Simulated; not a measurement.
Someone proposes this structure and relaxes it. Diboron tetrachloride (intended: SMILES ClB(Cl)B(Cl)Cl), positions of B4 and Cl6 exchanged.

```xyz
6

Cl    -1.6712    -1.4313     0.6102
B     -0.8465    -0.0828    -0.0701
Cl    -1.8023     1.0743    -0.9083
B      1.5501     1.4071     0.9226
Cl     1.9255    -1.0518    -0.6263
Cl     0.8442     0.0846     0.0719
```
Charge 0, spin multiplicity 1.

Describe the outcome of relaxing it with B3LYP (VWN5)/def2-TZVP, restricted as run.

After 93 energy evaluations the energy has fallen by 929.9 kJ/mol and it ends as separated BCl3 + BCl (closest contact Cl5···Cl6 8.4 Å). Against the start: No longer counted as bonds: B2–Cl6 (1.70 → 8.88 Å), Cl5–Cl6 (1.72 → 8.41 Å). Newly counted as bonds: B2–Cl5 (2.99 → 1.75 Å). The end point (C1): no bound minimum reached, the pieces drift apart.

Final geometry:
```xyz
6

Cl    -2.6331    -2.7808    -0.6045
B     -1.7720    -1.8047    -1.7695
Cl    -2.5745    -0.4631    -2.5490
B      3.3071     4.4280     3.6633
Cl    -0.1073    -2.1699    -2.1548
Cl     3.7796     2.7906     3.4145
```

Another start of this set ends 263.5 kJ/mol lower at this level (the intended structure, SMILES ClB(Cl)B(Cl)Cl; D2d). Distances between the pieces and their soft modes are only loosely converged. Bonds are judged by distance (1.2 times the sum of covalent radii, 1.32 for bridging hydrogen, 1.5 where pieces are held stiffly; atoms across a flat four-ring of two O, N, S or halogen bridges, and doubly bridged s-block atoms, are not joined).
